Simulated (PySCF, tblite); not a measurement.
Complex of germanium tetrafluoride and 2 × hydrogen fluoride

A gas-phase complex of germanium tetrafluoride and 2 × hydrogen fluoride; neutral, singlet. The structure comes from a short search (6 tight-binding starts) and was relaxed by PBE0-D3(BJ)/def2-SVPD; another way of binding may lie lower. Frequencies by PBE0-D3(BJ)/def2-SVPD show no clear imaginary mode.

Parts: 1 = germanium tetrafluoride ([F][Ge]([F])([F])[F]), atoms 1–5; 2 = hydrogen fluoride (F), atoms 6–7; 3 = hydrogen fluoride (F), atoms 8–9.

```tsv
atom	part	x (Å)	y (Å)	z (Å)
F1	1	1.416	-1.122	0.217
Ge2	1	-0.147	-0.445	0.259
F3	1	0.128	1.245	0.197
F4	1	-1.178	-0.736	-1.064
F5	1	-0.912	-0.562	1.819
F6	2	-0.596	-2.756	0.445
H7	2	-0.959	-3.018	1.281
F8	3	-1.542	-2.861	2.770
H9	3	-1.439	-1.929	2.752
```

Contacts between parts, classed by geometry: H7···F8 1.607 Å (hydrogen bond, 158°); F3–Ge2···F6 2.361 Å (tetrel bond, 177°); H9···F5 1.737 Å (hydrogen bond, 146°).

Deforming the relaxed parts to their shape here costs 5.6 kcal/mol, which the interaction energies leave out.

Interaction energies are complex less parts, with the parts frozen as they stand in it; counterpoise-corrected, in kcal/mol (PySCF).

(1) How strongly do the parts interact, level by level?

(2) What holds them together? Decompose the wB97M-D3(BJ)/def2-SVPD energy: frozen parts, their antisymmetrised product, then relaxation.

The parts were also relaxed and run alone, at the levels used for the complex: vibrations by PBE0-D3(BJ)/def2-SVPD; shieldings by PBE0/pcSseg-1; core levels by delta-SCF with SCAN, pcX-2 on the ionised atom and pcseg-1 elsewhere, spin-free X2C.

(3) How do these values change when the complex forms?

Results:

(1) 
```json
{"level": "wB97M-D3(BJ)/def2-SVPD", "interaction": "-17.84", "superposition error removed": "-2.38"}
{"level": "PBE0-D3(BJ)/def2-SVPD", "interaction": "-18.29", "superposition error removed": "-2.60"}
```

(2) electrostatic -36.4, Pauli repulsion +43.9, orbital relaxation -25.5, dispersion correction -2.3 kcal/mol, which sum to the value before the counterpoise correction; the Pauli term holds the exchange-correlation of the frozen density too. Of the attraction, 57 % is electrostatic, 40 % is orbital relaxation, 4 % is dispersion correction.

(3) 
| property | alone | in the complex | change |
| --- | --- | --- | --- |
| F6–H7 bond (Å) | 0.920 | 0.949 | +0.029 |
| stretch carried by H7 (cm⁻¹, harmonic) | 4151 | 3540 | -610 |
| its infrared intensity (km/mol) | 127 | 711 |  |
| shielding of H7 (ppm) | 29.25 | 23.09 | -6.16 |
| shielding of F8 (ppm) | 410.5 | 402.0 | -8.6 |
| shielding of Ge2 (ppm) | 1469.3 | 1515.0 | +45.8 |
| shielding of F6 (ppm) | 410.5 | 372.5 | -38.0 |
| F5 1s core level (eV) | 693.74 | 693.96 | +0.22 |
| F6 1s core level (eV) | 694.12 | 694.42 | +0.30 |
| F8 1s core level (eV) | 694.12 | 694.92 | +0.80 |

Shieldings and excitations lack spin-orbit coupling, which matters at and next to atoms heavier than Zn.

Time and hardware: inputs of 9 atoms, on one thread of Arm Neoverse V1. PBE0/pcSseg-1 NMR shielding in PySCF, 21 s. The hosts were shared, so the times are rough.
